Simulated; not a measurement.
Results at the PBE0-D4/def2-TZVP geometry: HOMO–LUMO gap (ωB97M-V/def2-TZVPP) 9.09 eV; ideal-gas entropy at 298 K and 1 bar (rigid rotor, harmonic PBE0-D4/def2-TZVP) 409 J/(mol·K); LUMO energy (ωB97M-V/def2-TZVPP) 0.70 eV.

Each molecule was computed in one conformer, which needn't be the lowest.

Problem. Which molecule gave them?
A. `C[CH]1N=[CH][Zn]1`
B. `F[C]1=[CH][GeH2]1`
C. `[CH3][In]([NH2])[TeH]`
D. `FCSCS`

Solution. C. The others give `FCSCS`: 11.00, 345, 1.81; `C[CH]1N=[CH][Zn]1`: 7.90, 327, -0.09; `F[C]1=[CH][GeH2]1`: 11.44, 299, 1.56.

Wall-clock times of runs on species here: PBE0-D4/def2-TZVP vibrational analysis (4 runs), 48 s to 3.2 min each. They ran on 2 to 4 threads of various AMD EPYC, Arm Neoverse and Intel Xeon processors, plus one NVIDIA H100 GPU for one of the runs. Shared hosts and GPUs; development build.
